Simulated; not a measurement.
A set of 12 reactions (hydrolysis), with CCSD(T)/CBS values in kJ/mol:

```csv
reaction,ΔE
`N#[C][Al]([Cl])[Cl]` + H₂O → `[OH][Al]([Cl])[Cl]` + `C#N`,-73.2
`CB/C=C/[SiH3]` + H₂O → `CB/C=C/O` + SiH₄,41.3
`CBCCF` + H₂O → `CBCCO` + H–F,7.5
`C[Si](C)(C)C[Si](C)(F)F` + H₂O → `C[Si](O)(F)F` + `C[Si](C)(C)C`,-98.2
`[OH][Al]([Cl])[O][SiH3]` + H₂O → `[OH][Al]([OH])[Cl]` + `O[SiH3]`,25.7
`N[SiH]1CN1` + H₂O → `O[SiH]1CN1` + NH₃,-41.2
`BOB[SiH2][AlH2]` + H₂O → `OB[SiH2][AlH2]` + `BO`,-26.6
`NC([SiH3])[AsH2]` + H₂O → `O[AsH2]` + `NC[SiH3]`,16.5
`CC[SiH2][SeH]` + H₂O → `OC[SiH2][SeH]` + CH₄,65.2
`OCCC[SiH3]` + H₂O → `OCCCO` + SiH₄,80.9
`C[O][Al]([SH])[SH]` + H₂O → `C[O][Al]([OH])[SH]` + H₂S,-15.0
`[AlH2][NH][SiH2][GeH3]` + H₂O → `O[SiH2][NH][AlH2]` + GeH₄,-89.7
```

Computed with an electronic-structure code on PBE0-D4/def2-TZVP structures; ΔE is electronic, products minus reactants. CBS: MP2 limit from def2 TZ/QZ plus the TZ coupled-cluster correction, frozen cores. This one scheme is used for every species. Double bonds are as drawn, so ΔE can hold a change between cis and trans. Functionals use def2-TZVPP. B3LYP here is the variant with VWN-RPA as its local correlation; programs differ in this. For As, Ge, Se outer-core shells are correlated without core-valence functions, which leaves a few kJ/mol of doubt a bond. Scalar relativity is left out up to krypton. Each species was taken in one conformer, which may not be the lowest.

Give the mean, mean absolute and largest difference (level minus CCSD(T)/CBS, kJ/mol) for: PBE0-D4, B3LYP-D4, ωB97X-V, ωB97M-V, B2PLYP, PBE, r2SCAN, PBE0, MP2/def2-TZVPP, SCS-MP2/def2-TZVPP, HF/def2-QZVPP, MP2/def2-QZVPP, SCS-MP2/def2-QZVPP, HF/CBS(def2). (Best estimate.)

The program gave:
```csv
level,mean,mean absolute,largest
PBE0-D4,-1.2,5.2,-17.4
B3LYP-D4,-5.2,6.6,-17.1
ωB97X-V,-6.6,7.4,-17.8
ωB97M-V,-5.3,6.1,-14.0
B2PLYP,-8.5,9.3,-17.2
PBE,-5.6,8.8,-27.1
r2SCAN,-7.0,8.0,-23.5
PBE0,-4.6,6.8,-20.9
MP2/def2-TZVPP,-1.7,3.2,-7.1
SCS-MP2/def2-TZVPP,-5.5,5.5,-11.9
HF/def2-QZVPP,-14.4,16.7,-33.2
MP2/def2-QZVPP,0.3,2.7,6.8
SCS-MP2/def2-QZVPP,-3.6,3.6,-10.8
HF/CBS(def2),-14.4,16.7,-33.5
```

The largest T1 diagnostic in the set is 0.017, for `BOB[SiH2][AlH2]` (customary mark 0.02).

CCSD(T)/CBS is a level of theory with its own doubt, and the functionals carry their triple-zeta basis error, so these figures describe this set and don't rank the functionals.

Wall-clock times of runs on species here (2 to 23 atoms): PBE0-D4/def2-TZVPP single point (36 runs), 0.15 to 7 s each on 2 to 6 threads, plus one NVIDIA H100 GPU for 2 of the runs; wB97X-V/def2-TZVPP single point (36 runs), 0.4 to 13 s each on 2 to 6 threads, plus one NVIDIA H100 GPU for 2 of the runs; MP2/def2-QZVPP single point (26 runs), 4.3 to 55 s each on 2 to 6 threads, plus one NVIDIA H100 GPU for 3 of the runs; PBE0-D4/def2-TZVP vibrational analysis (28 runs), 0.8 s to 4.2 min each on 2 to 4 threads. They ran on various AMD EPYC, Arm Neoverse and Intel Xeon processors (where recorded). Some hosts and some GPUs were shared with other jobs. The program was a development build.
